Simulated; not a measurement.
Program: an electronic-structure code. Geometries: PBE0-D4/def2-TZVP. ΔE: electronic, gas phase. CCSD(T)/CBS is the MP2 limit (def2-TZVPP, def2-QZVPP) plus CCSD(T) − MP2 in def2-TZVPP, frozen cores. This one scheme is used for every species. Functionals use def2-TZVPP. B3LYP here is the variant with VWN-RPA as its local correlation; programs differ in this. HSE06 is defined as in plane-wave codes. Scalar relativity is left out up to krypton. Each species was taken in one conformer, which may not be the lowest.

Reaction (formal exchange of groups at the Si–F bond): `FC[SiH2]F` + `[ZnH2]` → `FC[SiH2][ZnH]` + H–F

Question: Is it downhill or uphill in electronic energy at CCSD(T)/CBS, and by how much? (An estimate is asked.)

Answer: the program gave: Uphill: ΔE = +24.7 kcal/mol.

Question: What do these levels give: BHLYP-D4, ωB97M-V, B2PLYP, PBE-QIDH, PBE, B3LYP, HSE06, RPA@PBE/def2-TZVPP, CCSD(T)/def2-SVP, HF/def2-TZVPP, MP2/def2-TZVPP, CCSD/def2-TZVPP? (Best estimate.)

Answer: Computed: BHLYP-D4 27.9, ωB97M-V 26.5, B2PLYP 27.4, PBE-QIDH 24.7, PBE 21.8, B3LYP 27.2, HSE06 22.7, RPA@PBE/def2-TZVPP 26.5, CCSD(T)/def2-SVP 22.4, HF/def2-TZVPP 32.3, MP2/def2-TZVPP 26.3, CCSD/def2-TZVPP 26.5 kcal/mol.

Largest T1 diagnostic among the species: 0.016.

At CCSD(T), def2-SVP lies −2.3 kcal/mol from the extrapolated value and def2-TZVPP +0.9 kcal/mol. The D4 term adds −1.0 kcal/mol with B3LYP and −0.6 kcal/mol with PBE0; it sums over pairs of atoms, weighted by their polarisabilities, and B3LYP, whose exchange is more repulsive, gets the larger term.

Wall times of runs on species here (2 to 9 atoms): CCSD(T)/def2-QZVPP single point, 0.75 s on 2 threads; BHLYP-D4/def2-TZVPP single point (4 runs), 0.2 to 2.9 s each on 2 to 4 threads; PBE0-D4/def2-TZVP relaxation (4 runs), 0.76 to 22 s each on 2 to 4 threads; PBE0-D4/def2-TZVP vibrational analysis (4 runs), 1.2 s to 1.7 min each on 2 to 4 threads. They ran on Arm Neoverse V1 or Arm Neoverse V2 (where recorded). Some hosts were shared, and the program was a development build.
